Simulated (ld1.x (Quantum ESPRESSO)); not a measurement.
Plane-wave convergence, PAW potential for Pr (Z = 59)

* Element: Pr (Z = 59)
* Generator: ld1.x (Quantum ESPRESSO) 7.5
* Type: PAW
* Functional: PBE
* Relativity: scalar-relativistic
* Frozen core: [Kr] 4d10 4f2
* Valence charge: 11
* Reference configuration: 5s2 5p6 5d1 6s2 6p0
* Partial waves: 5s (bound): rcut 2.00, rcutus 2.35 bohr; 6s (bound): rcut 2.00, rcutus 2.35 bohr; 5p (bound): rcut 2.90, rcutus 3.35 bohr; 6p (bound, empty): rcut 2.90, rcutus 3.35 bohr; 5d (bound): rcut 2.75, rcutus 3.70 bohr; 5d channel at 0.35 Ry: rcut 2.75, rcutus 3.70 bohr
* Local potential: all-electron potential smoothed inside 3.25 bohr (lloc = -2)
* Core correction: a·sin(br)/r model core, default radius (ld1.x builds one for every PAW set, though the input has nlcc=.false.)
* Augmentation charge: BG, radius 1.45 bohr

The pseudo-atom Hamiltonian at the reference potential is diagonalised in spherical Bessel functions j_l(qr) that vanish at 20 bohr, with q² up to the cutoff. All-electron valence levels (Ry): 5s -3.0993, 6s -0.2798, 5p -1.7619, 6p -0.0988, 5d -0.2205.

Q: How do the lowest levels (Ry) of each channel move with the cutoff, and are there ghosts?

A:

| cutoff (Ry) | s #1 | s #2 | p #1 | p #2 | p #3 | d #1 | f #1 | f #2 | Σ f·Δε (mRy) |
| --- | --- | --- | --- | --- | --- | --- | --- | --- | --- |
| 8 | -3.0937 | -0.2671 | -1.7617 | -0.0766 | 0.0535 | -0.2204 | 0.0915 | 0.1985 | 38.3 |
| 10 | -3.0984 | -0.2735 | -1.7617 | -0.0901 | 0.0481 | -0.2204 | 0.0915 | 0.1985 | 15.7 |
| 12 | -3.0989 | -0.2773 | -1.7619 | -0.0977 | 0.0453 | -0.2205 | 0.0915 | 0.1985 | 6.3 |
| 15 | -3.0990 | -0.2790 | -1.7619 | -0.0983 | 0.0451 | -0.2205 | 0.0915 | 0.1985 | 2.4 |
| 18 | -3.0992 | -0.2797 | -1.7619 | -0.0986 | 0.0449 | -0.2205 | 0.0915 | 0.1985 | 0.5 |
| 21 | -3.0993 | -0.2798 | -1.7619 | -0.0988 | 0.0449 | -0.2205 | 0.0915 | 0.1985 | 0.2 |
| 25 | -3.0993 | -0.2798 | -1.7619 | -0.0988 | 0.0449 | -0.2205 | 0.0915 | 0.1985 | 0.1 |
| 400 | -3.0993 | -0.2798 | -1.7619 | -0.0988 | 0.0449 | -0.2205 | 0.0915 | 0.1985 | 0.0 |

Result: no extra level below or beside the all-electron valence levels (s, p, d, f tested); 10 mRy is reached at 12 Ry and 1 mRy at 18 Ry.

Test run stopped at test 2 of 7 (negative rho).

Time and hardware: the calculation behind this took 2.2 s on one thread (processor not recorded).
